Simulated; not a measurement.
Atom: silicon atom, Si, net charge 0, triplet state.

Parts of the frozen-core correlation energy in def2-SVP (unnamed code hartree). Frozen orbitals: 5; correlated occupied orbitals by spin: 3 and 1; virtual: 10 and 12.

| term | value |
|---|---|
| reference (HF) | -288.75313 |
| MP2 opposite-spin | -0.03658 |
| MP2 same-spin | -0.00691 |
| CCSD correlation | ? |
| (T) | -0.00098 |
| CCSDT minus CCSD(T) | ? |
| CCSDT(Q) minus CCSD(T) | -0.00040 |
| T1 diagnostic | 0.010 |
| largest doubles amplitude | 0.112 |
| <S^2> of the reference | ? |

Problem. What belongs in the gaps?

Solution. 
- CCSD correlation, value: -0.06146
- CCSDT minus CCSD(T), value: -0.00037
- <S^2> of the reference, value: 2.009
